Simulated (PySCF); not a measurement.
**The second ionisation energy along the halogens**

All values are computed (PySCF 2.14, energy differences of UHF-based or UKS calculations, no spin-orbit coupling). Values in eV. The last column holds reference values (NIST; (s) semi-empirical, (t) theoretical, else measured). Unmarked ones compare directly (S terms, centres of terms, or small fine structure); those marked * lie between the lowest fine-structure levels and include a spin-orbit shift.

```
                                                                              element                                   configurations  MP2 (valence and next inner shell)  SCS-MP2 (valence and next inner shell)     PBE    PBE0  r2SCAN  MP2 (valence)           reference
    F (x2c-TZVPPall with one added diffuse shell each of s, p, d type, spin-free X2C)                      [He] 2s2 2p4 → [He] 2s2 2p3                              34.606                                  34.692  35.408  35.245  35.105         34.595              34.950
   Cl (x2c-TZVPPall with one added diffuse shell each of s, p, d type, spin-free X2C)                      [Ne] 3s2 3p4 → [Ne] 3s2 3p3                              23.345                                  23.420  23.841  23.829  23.783         23.333              23.771
   Br (x2c-TZVPPall with one added diffuse shell each of s, p, d type, spin-free X2C)            [Ar] 3d10 4s2 4p4 → [Ar] 3d10 4s2 4p3                              20.990                                  21.036  21.375  21.386  21.454         20.927              21.409
 I (x2c-TZVPPall with one added diffuse shell each of s, p, d, f type, spin-free X2C)            [Kr] 4d10 5s2 5p4 → [Kr] 4d10 5s2 5p3                              18.408                                  18.417  18.735  18.748  18.769         18.282              18.750
At (x2c-TZVPPall with one added diffuse shell each of s, p, d, f type, spin-free X2C)  [Xe] 4f14 5d10 6s2 6p4 → [Xe] 4f14 5d10 6s2 6p3                              17.431                                  17.424  17.755  17.757  17.697         17.279  17.88 ± 0.02 (s) *
```

| method | elements | mean error (eV) | mean absolute error (eV) | largest error (eV) |
| --- | --- | --- | --- | --- |
| MP2 (valence and next inner shell) | 4 | -0.382 | 0.382 | -0.426 |
| SCS-MP2 (valence and next inner shell) | 4 | -0.328 | 0.328 | -0.372 |
| PBE | 4 | 0.120 | 0.144 | 0.458 |
| PBE0 | 4 | 0.082 | 0.094 | 0.295 |
| r2SCAN | 4 | 0.058 | 0.058 | 0.155 |
| MP2 (valence) | 4 | -0.436 | 0.436 | -0.482 |

For At a determinant mixes LS terms or the coupling is close to jj, so these rows are model values.

Errors include the incompleteness of the basis and the frozen core.

"Valence" correlates the outer s and p shells and, in groups 3 to 12 and the f block, the outer d or f shell, open or full, or the next shell where the ion has no valence electron left; the wider scheme adds the next inner shell.
